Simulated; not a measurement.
(NMe2)2Ti(OSiH2)2O (C4H16N2O3Si2Ti). Total charge 0; singlet. Geometry PBE-D4/def2-SVP; atoms count from 1.

```csv
atom,x (Å),y (Å),z (Å)
Ti1,-0.007,0.136,-0.067
N2,0.466,-1.700,0.051
C3,0.267,-2.631,1.140
C4,1.117,-2.282,-1.107
N5,-0.820,0.606,1.575
C6,-2.251,0.513,1.786
C7,-0.070,1.156,2.686
O8,1.480,1.150,-0.468
Si9,1.878,2.094,-1.795
O10,0.592,2.088,-2.876
Si11,-0.894,1.306,-2.933
O12,-1.096,0.413,-1.529
H13,-0.368,-3.500,0.834
H14,-0.231,-2.129,1.993
H15,1.234,-3.056,1.507
H16,0.526,-3.126,-1.538
H17,1.246,-1.527,-1.912
H18,2.133,-2.676,-0.860
H19,-2.755,0.121,0.878
H20,-2.703,1.508,2.018
H21,-2.500,-0.169,2.635
H22,-0.419,2.182,2.956
H23,-0.163,0.523,3.602
H24,1.009,1.227,2.431
H25,3.085,1.526,-2.484
H26,2.128,3.507,-1.356
H27,-0.909,0.396,-4.127
H28,-1.975,2.341,-3.038
```

Single mean-field runs in def2-TZVP are fitted with def2-universal-jkfit.

Question: Estimate the Mulliken populations from the PBE0/def2-TZVP orbitals of the program.

Answer: 
```json
{"atom": "Ti1", "charge (e)": "1.29", "d electrons": "2.14"}
{"atom": "N2", "charge (e)": "-0.38", "d electrons": "–"}
{"atom": "C3", "charge (e)": "-0.30", "d electrons": "–"}
{"atom": "C4", "charge (e)": "-0.27", "d electrons": "–"}
{"atom": "N5", "charge (e)": "-0.41", "d electrons": "–"}
{"atom": "C6", "charge (e)": "-0.29", "d electrons": "–"}
{"atom": "C7", "charge (e)": "-0.29", "d electrons": "–"}
{"atom": "O8", "charge (e)": "-0.63", "d electrons": "–"}
{"atom": "Si9", "charge (e)": "0.48", "d electrons": "–"}
{"atom": "O10", "charge (e)": "-0.41", "d electrons": "–"}
{"atom": "Si11", "charge (e)": "0.48", "d electrons": "–"}
{"atom": "O12", "charge (e)": "-0.63", "d electrons": "–"}
{"atom": "H13", "charge (e)": "0.12", "d electrons": "–"}
{"atom": "H14", "charge (e)": "0.13", "d electrons": "–"}
{"atom": "H15", "charge (e)": "0.12", "d electrons": "–"}
{"atom": "H16", "charge (e)": "0.12", "d electrons": "–"}
{"atom": "H17", "charge (e)": "0.13", "d electrons": "–"}
{"atom": "H18", "charge (e)": "0.12", "d electrons": "–"}
{"atom": "H19", "charge (e)": "0.15", "d electrons": "–"}
{"atom": "H20", "charge (e)": "0.13", "d electrons": "–"}
{"atom": "H21", "charge (e)": "0.12", "d electrons": "–"}
{"atom": "H22", "charge (e)": "0.13", "d electrons": "–"}
{"atom": "H23", "charge (e)": "0.12", "d electrons": "–"}
{"atom": "H24", "charge (e)": "0.15", "d electrons": "–"}
{"atom": "H25", "charge (e)": "-0.04", "d electrons": "–"}
{"atom": "H26", "charge (e)": "-0.04", "d electrons": "–"}
{"atom": "H27", "charge (e)": "-0.04", "d electrons": "–"}
{"atom": "H28", "charge (e)": "-0.04", "d electrons": "–"}
```
Mulliken values depend strongly on the basis.

Question: And the Mayer bond orders between heavy atoms (over 0.3)?

Answer: Ti1–N2 1.08 (1.90 Å); Ti1–N5 1.12 (1.89 Å); Ti1–O8 0.86 (1.84 Å); Ti1–O12 0.86 (1.84 Å); N2–C3 0.98 (1.45 Å); N2–C4 0.94 (1.45 Å); N5–C6 0.95 (1.45 Å); N5–C7 0.95 (1.45 Å); O8–Si9 1.17 (1.68 Å); Si9–O10 1.15 (1.68 Å); O10–Si11 1.15 (1.68 Å); Si11–O12 1.17 (1.68 Å).
